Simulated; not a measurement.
Th I, 90 electrons, occupied as [Rn] 6d2 7s2. All-electron calculation, Dirac Kohn-Sham, revPBE, spin-unpolarised, spherical densities, point nucleus; open shells fill j = l - 1/2 first. Program: a radial shooting solver on a logarithmic mesh with Libxc functionals.

Unscreened Slater integrals over Kohn-Sham orbitals (hartree). Large and small components are both included. Empty in this configuration: 6d5/2.

\begin{tabular}{lr}
integral & value \\ \hline
F0(6d3/2,6d3/2) & 0.29511 \\
F2(6d3/2,6d3/2) & 0.15200 \\
F0(6d3/2,7s1/2) & 0.24577 \\
G2(6d3/2,7s1/2) & 0.091173 \\
F0(6d3/2,6p3/2) & 0.35054 \\
F2(6d3/2,6p3/2) & 0.16322 \\
G1(6d3/2,6p3/2) & 0.18056 \\
G3(6d3/2,6p3/2) & 0.11224 \\
F0(6d3/2,6p1/2) & 0.36029 \\
G1(6d3/2,6p1/2) & 0.14276 \\
F0(6d3/2,6d5/2) & 0.28667 \\
F2(6d3/2,6d5/2) & 0.14701 \\
G2(6d3/2,6d5/2) & 0.14669 \\
G4(6d3/2,6d5/2) & 0.096183 \\
F0(7s1/2,7s1/2) & 0.22044 \\
F0(7s1/2,6p3/2) & 0.27015 \\
G1(7s1/2,6p3/2) & 0.029495 \\
F0(7s1/2,6p1/2) & 0.27404 \\
G1(7s1/2,6p1/2) & 0.018160 \\
F0(7s1/2,6d5/2) & 0.24137 \\
G2(7s1/2,6d5/2) & 0.096517 \\
F0(6p3/2,6p3/2) & 0.46200 \\
F2(6p3/2,6p3/2) & 0.25237 \\
F0(6p3/2,6p1/2) & 0.48856 \\
G2(6p3/2,6p1/2) & 0.25382 \\
F0(6p3/2,6d5/2) & 0.33628 \\
F2(6p3/2,6d5/2) & 0.15089 \\
G1(6p3/2,6d5/2) & 0.15932 \\
G3(6p3/2,6d5/2) & 0.099246 \\
F0(6p1/2,6p1/2) & 0.52244 \\
F0(6p1/2,6d5/2) & 0.34468 \\
G3(6p1/2,6d5/2) & 0.077465 \\
F0(6d5/2,6d5/2) & 0.27894 \\
F2(6d5/2,6d5/2) & 0.14297 \\
F4(6d5/2,6d5/2) & 0.093588 \\
\end{tabular}

Timing: the run behind this took 0.18 s on one thread (processor not recorded).
